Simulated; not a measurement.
Calculated with an electronic-structure code (gas phase, PBE0-D4/def2-TZVP geometries, no zero-point term in ΔE). CCSD(T)/CBS is the MP2 limit (def2-TZVPP, def2-QZVPP) plus CCSD(T) − MP2 in def2-TZVPP, frozen cores. This one scheme is used for every species. DFT in def2-TZVPP. B3LYP here is the variant with VWN-RPA as its local correlation; programs differ in this. Each species was taken in one conformer, which may not be the lowest.

`OC(F)[SiH2]S` + CH₄ → `C[SiH2]C(O)F` + H₂S  (formal exchange of groups at the Si–S bond)

`OC(F)[SiH2]S`:

```xyz
10

O    -1.022    0.361   -1.471
C     0.056   -0.371   -1.046
F    -0.333   -1.688   -0.762
Si    0.827    0.325    0.562
S    -0.828    0.742    1.854
H    -1.542    0.621   -0.697
H     0.754   -0.433   -1.885
H     1.783   -0.638    1.157
H     1.469    1.637    0.305
H    -1.165   -0.555    1.983
```

CH₄:

```xyz
5

C     0.000    0.000    0.000
H    -0.322    0.791    0.677
H     1.089   -0.029   -0.033
H    -0.388    0.197   -0.999
H    -0.379   -0.958    0.355
```

`C[SiH2]C(O)F`:

Cartesian coordinates in Å:
```
C 1.077 -1.205 -0.663
Si -0.002 0.293 -0.911
C -0.646 0.898 0.786
O -1.307 -0.140 1.409
F 0.451 1.291 1.564
H 0.508 -2.004 -0.184
H 1.460 -1.576 -1.617
H 1.926 -0.958 -0.023
H -1.188 -0.005 -1.758
H 0.746 1.425 -1.520
H -1.276 1.795 0.716
H -1.748 0.186 2.200
```

H₂S:

Cartesian coordinates in Å:
```
S -0.154 -0.600 -0.008
H -0.065 0.323 0.961
H 0.219 0.277 -0.952
```

Problem. Is it downhill or uphill in electronic energy at CCSD(T)/CBS, and by how much? (Estimate.)

Solution. The program gave: Uphill: ΔE = +0.71 eV.

Problem. What do these levels give: PBE0-D4, B3LYP-D4, PBE0, HF/def2-TZVPP, CCSD(T)/def2-TZVPP, MP2/CBS(def2)? (Estimate.)

Solution. The program gave: PBE0-D4 0.76, B3LYP-D4 0.73, PBE0 0.75, HF/def2-TZVPP 0.62, CCSD(T)/def2-TZVPP 0.68, MP2/CBS(def2) 0.76 eV.

Largest T1 diagnostic among the species: 0.012.

The D4 term adds +0.03 eV with B3LYP and +0.02 eV with PBE0; it sums over pairs of atoms, weighted by their polarisabilities, and B3LYP, whose exchange is more repulsive, gets the larger term. In def2-TZVPP, CCSD(T) changes the Hartree–Fock value by +0.07 eV (the triples alone add +0.03 eV) and MP2 changes it by +0.12 eV.

Wall-clock times of runs on species here (3 to 12 atoms): PBE0-D4/def2-TZVPP single point (4 runs), 0.25 to 3 s each on 2 to 4 threads; B3LYP-D4/def2-TZVPP single point (4 runs), 0.25 to 4.6 s each on 2 to 4 threads; PBE0-D4/def2-TZVP vibrational analysis (2 runs), 1.7 to 2.9 s each on 2 threads; PBE0-D4/def2-TZVP relaxation (4 runs), 0.6 to 30 s each on 2 to 4 threads; MP2/def2-QZVPP single point (2 runs), 17 to 25 s each on 4 threads; CCSD(T)/def2-TZVPP single point (4 runs), 0.3 s to 3.7 min each on 2 to 4 threads. They ran on Arm Neoverse V1 or Arm Neoverse V2 (where recorded). Some hosts were shared with other jobs. The program was a development build.
